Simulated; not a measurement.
Dynamic dipole polarisability and lines of the nobelium ion No22+, [Hg]. Calculated with a radial shooting solver on a logarithmic mesh with Libxc functionals: scalar-relativistic Kohn-Sham, exchange-only LDA, spin-unpolarised, spherical densities, finite nucleus; Fermi nuclear charge, rms radius of each element as measured or else 0.836 A^(1/3) + 0.57 fm. Time-dependent linear response with the Hartree and adiabatic exchange-only LDA kernel, continuum included through the Sternheimer equations, no spin-orbit coupling, so fine structure and intercombination lines are absent. Lines are the poles of the dipole polarisability below minus the highest occupied eigenvalue, found on a grid refined at the orbital gaps; the lowest seven at most are given, and weak or close lines can be missed. The first line takes the name of the lowest orbital gap if no other gap lies below it; otherwise a line is named after a gap within 0.6 % of it, if that gap stands alone.

photon energy (eV),alpha (bohr^3)
0,0.5444
8.049,0.5482
40.247,0.6747
72.444,9.750
104.64,0.08088
136.84,0.3638
169.04,0.8484
201.23,-3.222
233.43,-0.8769
265.63,-0.3312
297.83,-0.1919

Lines (eV, oscillator strength): 73.545 (16.86 nm, 6s-6p), f = 2.05; 166.71 (7.437 nm, unassigned), f = 0.0296; 196.02 (6.325 nm, unassigned), f = 9.85; 218.48 (5.675 nm, unassigned), f = 2.93; 228.02 (5.437 nm, 6s-7p), f = 0.322. Higher lines, where found, are left out when the end of the mesh affects them. Those listed give 96 % of the static polarisability (sum of f/w^2). Orbital energy gaps for comparison: 6s-6p 68.658 eV; 5d-5f 163.37 eV; 5d-6p 215.60 eV; 6s-7p 226.90 eV; 6s-8p 308.95 eV.

Timing: the run behind this needed 5.7 s (wall time) on one thread (processor not recorded).
